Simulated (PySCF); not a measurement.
Predicted microwave data (PBE0-D3(BJ)/def2-SVP geometry optimisation, gas phase in PySCF 2.14.0) for one isomer of C2H9AsSi:

```
Rotational constants : A = 6268, B = 1762, C = 1541 MHz
Dipole components    : |μa| = 0.22 D, |μb| = 0.38 D, |μc| = 1.06 D
Inertial defect      : -39.60 u·Å²
κ                    : -0.91
```

Problem. Which structure is it? (One computed conformer of each.)
A. `[CH3:1][AsH:2][CH2:3][SiH3:4]` with C1–As2–C3–Si4 75°
B. `C[As]([SiH3])C` (AsMe2(SiH3))

Solution. A. It is C[AsH]C[SiH3], a near-prolate asymmetric top, point group C1. The candidates at the same level (rigid rotor, commonest isotopes):

```
        SMILES  A (MHz)  B (MHz)  C (MHz)  μa (D)  μb (D)  μc (D)  Δ (u·Å²)  point group                        rotor
 C[AsH]C[SiH3]     6268     1762     1541    0.22    0.38    1.06    -39.60           C1  near-prolate asymmetric top
C[As](C)[SiH3]     4355     2545     2146    0.62    0.00    0.97    -79.13      near Cs               asymmetric top
```

`C[As](C)[SiH3]` has B 44 % too high. No structure here is proved a minimum.

Time and hardware: of two timed runs behind this (PBE0-D3(BJ)/def2-SVP geometry optimisation; inputs of 13 atoms), the shorter took 29 s of wall time and the longer 45 s, on one thread of Arm Neoverse N1 or Arm Neoverse V2. The hosts were shared with other jobs, which can slow a run.
